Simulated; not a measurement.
The numbers below are computed, except where a source is named.
Fm14+, configuration [Hg] 5f5 6p1.

Code: a radial shooting solver on a logarithmic mesh with Libxc functionals. Model: scalar-relativistic Kohn-Sham, PBE, spin-unpolarised, spherical densities, point nucleus.

Energy parts (Ry):
| part | energy |
|---|---|
| total | -69352.8421 |
| kinetic | 85269.1519 |
| electron-nucleus | -177296.8174 |
| Hartree | 23755.1271 |
| exchange-correlation | -1080.3038 |

Orbitals (lengths in bohr, moments of r in powers of bohr; <r^-3> diverges for s and p1/2):
orbital  occ.  eigenvalue (Ry)   <1/r>      <r>  <r^-3>
1s          2        -10529.74   145.0  0.01196       -
2s          2        -2050.580   34.17  0.05020       -
2p          6        -1647.429   26.91  0.04811   68430
3s          2        -545.8234   12.46   0.1299       -
3p          6        -436.1767   10.45   0.1364   17170
3d         10        -354.0862   9.593   0.1246    1750
4s          2        -159.9372   5.458   0.2788       -
4p          6        -124.2736   4.671   0.3045    4726
4d         10        -92.98014   4.214   0.3145   446.7
4f         14        -61.37561   3.877   0.3039   103.2
5s          2        -51.46895   2.543   0.5620       -
5p          6        -39.87329   2.169   0.6339    1258
5d         10        -28.86583   1.861   0.7156   104.6
5f          5        -18.28466   1.495   0.8579   17.64
6s          2        -21.24048   1.243    1.093       -
6p          1        -17.47551   1.067    1.247   349.8
6d          0        -13.66889  0.9077    1.452   28.68
7s          0        -11.73649  0.7217    1.871       -

The highest occupied level is 6p at -237.77 eV. For comparison, the ionisation energy in NIST's Atomic Spectra Database is 276 eV (theoretical). In exact Kohn-Sham theory the highest level is minus the ionisation energy, but local and semilocal functionals leave it too shallow, through self-interaction and a potential that decays too fast; potentials with the right tail come closer. Summed over all electrons, <r^2> = 21.57 bohr^2, which gives a Langevin (diamagnetic) susceptibility term of -17.1 x 10^-6 cm^3/mol.

Beside tabulated values, note that spin-unpolarised runs miss the spin-polarisation part of the exchange energy of open shells, and scalar-relativistic runs lack spin-orbit coupling.

The calculation behind this took 0.2 s (wall time) on one thread (processor not recorded).
